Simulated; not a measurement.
Correlation energies from several functionals, in hartree. Species: Rb4+ [Ar] 3d10 4s2 4p3; Og [Rn] 5f14 6d10 7s2 7p6. Calculated with a radial shooting solver on a logarithmic mesh with Libxc functionals: non-relativistic Kohn-Sham, r2SCAN, spin-polarised, spherical densities, point nucleus; meta-GGA in the generalised Kohn-Sham scheme. Every spin shell is full or empty, so the densities are truly spherical. Functionals are evaluated on that one density, not self-consistently.

functional     Rb4+       Og
PW92        -3.1308  -12.885
PZ          -3.1249  -12.907
Wigner      -1.7029  -6.4050
Chachiyo    -3.0854  -12.760
PBE         -1.6477  -7.8600
PBEsol      -1.8868  -8.7236
SCAN        -1.6498  -7.9012
Tao-Mo      -1.5771  -7.7231

Cost: of two timed runs behind this, the shorter took 0.15 s of wall time and the longer 0.28 s, on one thread (processor not recorded).
